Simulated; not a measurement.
Results of a calculation; reference values are marked as such.
Bi I, configuration [Hg] 6p3. Code: a radial shooting solver on a logarithmic mesh with Libxc functionals. Model: scalar-relativistic Kohn-Sham, LDA (Slater exchange, Perdew-Wang correlation), spin-polarised, spherical densities, finite nucleus; open shells are filled with parallel spins first (spin-orbit coupling, left out, can overturn this in heavy ions); Fermi nuclear charge, rms radius 5.5211 fm.

X-ray form factor f0, the Fourier transform of the density (f0(0) = 83):

| sin(theta)/lambda (1/angstrom) | f0 (electrons) |
|---|---|
| 0.05 | 81.693 |
| 0.1 | 78.419 |
| 0.15 | 74.341 |
| 0.2 | 70.179 |
| 0.25 | 66.183 |
| 0.3 | 62.404 |
| 0.4 | 55.540 |
| 0.5 | 49.643 |
| 0.6 | 44.664 |
| 0.8 | 36.821 |
| 1 | 30.744 |
| 1.25 | 24.759 |
| 1.5 | 20.383 |
| 2 | 15.435 |

Timing: the run behind this needed 0.28 s on one thread (processor not recorded).
